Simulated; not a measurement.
U, configuration [Rn] 5f3 6d1 7s2.

Method: scalar-relativistic Kohn-Sham, PBE, spin-polarised, spherical densities, finite nucleus; open shells are filled with parallel spins first (spin-orbit coupling, left out, can overturn this in heavy ions); Fermi nuclear charge, rms radius 5.8571 fm; computed with a radial shooting solver on a logarithmic mesh with Libxc functionals.

Energy parts (eV):
| part | energy |
|---|---|
| total | -760869.84 |
| kinetic | 893536.86 |
| electron-nucleus | -1924874.45 |
| Hartree | 283302.90 |
| exchange-correlation | -12835.16 |

Orbitals (lengths in bohr, moments of r in powers of bohr; <r^-3> diverges for s and p1/2):
| orbital | occ. | eigenvalue (eV) | <r^-3> |
|---|---|---|---|
| 1s up | 1 | -115919.4 | - |
| 1s down | 1 | -115919.4 | - |
| 2s up | 1 | -21676.91 | - |
| 2s down | 1 | -21676.89 | - |
| 2p up | 3 | -18023.36 | 47490 |
| 2p down | 3 | -18023.35 | 47490 |
| 3s up | 1 | -5473.489 | - |
| 3s down | 1 | -5473.233 | - |
| 3p up | 3 | -4458.537 | 11520 |
| 3p down | 3 | -4458.271 | 11520 |
| 3d up | 5 | -3574.439 | 1281 |
| 3d down | 5 | -3574.229 | 1281 |
| 4s up | 1 | -1394.642 | - |
| 4s down | 1 | -1394.466 | - |
| 4p up | 3 | -1062.848 | 3027 |
| 4p down | 3 | -1062.702 | 3027 |
| 4d up | 5 | -727.8006 | 306.7 |
| 4d down | 5 | -727.6411 | 306.6 |
| 4f up | 7 | -372.7117 | 68.45 |
| 4f down | 7 | -372.4592 | 68.44 |
| 5s up | 1 | -309.9585 | - |
| 5s down | 1 | -309.0769 | - |
| 5p up | 3 | -207.5840 | 712.3 |
| 5p down | 3 | -206.3979 | 716.2 |
| 5d up | 5 | -99.5052 | 58.58 |
| 5d down | 5 | -97.9766 | 59.05 |
| 5f up | 3 | -3.9900 | 5.425 |
| 5f down | 0 | -2.2535 | 5.339 |
| 6s up | 1 | -48.4371 | - |
| 6s down | 1 | -46.5971 | - |
| 6p up | 3 | -23.8488 | 114.8 |
| 6p down | 3 | -22.2267 | 112.6 |
| 6d up | 1 | -2.6877 | 3.809 |
| 6d down | 0 | -1.7549 | 3.205 |
| 7s up | 1 | -4.4653 | - |
| 7s down | 1 | -3.8298 | - |

The highest occupied level is 6d up at -2.688 eV. The electron density at the nucleus is 6.766e+06 e/bohr^3 (large components only). Summed over all electrons, <r^2> = 104.4 bohr^2, which gives a Langevin (diamagnetic) susceptibility term of -82.7 x 10^-6 cm^3/mol. The density falls to 0.001 e/bohr^3 at r = 5.36 bohr. The spin density at the nucleus is 0.57 e/bohr^3 (1s 0.06, 2s -0.91, 3s -5.71, 4s 5.86, 5s -26.30, 6s 10.38, 7s 17.20).

The calculation behind this took 0.45 s of wall time on one thread (processor not recorded).
